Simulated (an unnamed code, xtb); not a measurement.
**Relaxing a trial structure of CHBr3**

The starting geometry of this gas-phase singlet has its atoms placed at random.

```xyz
5

C     0.1582   -0.3525   -1.4204
Br    0.7523   -0.9049    0.5368
Br   -1.5348    0.5792    0.0867
Br    1.1109    1.6121   -0.2361
H     0.6716   -1.1884   -1.4340
```

One run relaxed it with r2SCAN-D4/def2-SVP. What is a likely outcome?

It ends as `BrC(Br)Br`. Distances that change by over a tenth: C1–H5 (0.98 → 1.09 Å), Br2–Br3 (2.76 → 3.21 Å), Br3–Br4 (2.86 → 3.21 Å). Contacts that open: Br2–Br4 (2.66 → 3.21 Å). Contacts that close: C1–Br3 (2.45 → 1.94 Å), C1–Br4 (2.48 → 1.94 Å).

The energy falls by 8.48 eV over 9 steps:

```json
{"step": "1", "E − E(last) (eV)": "8.479"}
{"step": "2", "E − E(last) (eV)": "5.482"}
{"step": "3", "E − E(last) (eV)": "3.630"}
{"step": "4", "E − E(last) (eV)": "2.154"}
{"step": "5", "E − E(last) (eV)": "0.872"}
{"step": "6", "E − E(last) (eV)": "0.124"}
{"step": "7", "E − E(last) (eV)": "0.003"}
{"step": "8", "E − E(last) (eV)": "0.000"}
{"step": "9", "E − E(last) (eV)": "0.000"}
```

Final geometry (Å):

```xyz
5

C     0.2441   -0.1102   -0.5974
Br    0.9028   -1.2786    0.8017
Br   -1.6440    0.2741   -0.3873
Br    1.2986    1.5095   -0.7413
H     0.3566   -0.6493   -1.5428
```

From the same start GFN2-xTB reaches the same bonding as this run.

From so rough a start the end depends on the optimiser's path, so another program may land elsewhere. The end wasn't checked by frequencies. Run with the unnamed code, 16 s on 2 threads of Intel(R) Xeon(R) Platinum 8488C (Sapphire Rapids), on a shared host.
